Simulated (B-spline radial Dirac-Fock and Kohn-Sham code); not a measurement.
## Elastic scattering of 3.33 keV electrons by the free meitnerium atom

Calculated with a radial B-spline solver, using relativistic (Dirac) partial waves in the static field of the Dirac-Fock atom with Furness-McCarthy exchange, without polarisation or absorption potentials.

```
θ (°)  dσ/dΩ (a₀²/sr)  Sherman function
    5            58.8            -0.001
   10            9.22            -0.002
   15            2.88             0.004
   20            1.34             0.019
   25           0.751             0.027
   30           0.463             0.011
   35           0.302            -0.035
   40           0.210            -0.090
   45           0.160            -0.112
   50           0.131            -0.073
   55           0.112             0.017
   60          0.0965             0.124
   65          0.0800             0.219
   70          0.0622             0.279
   75          0.0451             0.272
   80          0.0313             0.132
   85          0.0237            -0.185
   90          0.0241            -0.459
   95          0.0320            -0.446
  100          0.0450            -0.301
  105          0.0588            -0.160
  110          0.0684            -0.047
  115          0.0698             0.049
  120          0.0612             0.142
  125          0.0441             0.255
  130          0.0236             0.439
  135         0.00730             0.837
  140         0.00391            -0.175
  145          0.0206            -0.422
  150          0.0610            -0.267
  155           0.124            -0.178
  160           0.201            -0.121
  165           0.283            -0.081
  170           0.355            -0.050
  175           0.404            -0.024
```

The total elastic cross section is 6.82 a₀², the first transport cross section 0.944 a₀² and the second, weighted with (3/2) sin²θ, 1.02 a₀². The mean deflection is ⟨1 − cos θ⟩ = 0.138, and 5.8 % of the collisions scatter beyond 90°.

On this grid of angles the cross section has minima near 85°, 140°.

Phase shifts modulo π (rad) for κ = −1 to −5: 1.545, -0.819, 0.454, -1.225, 0.545.
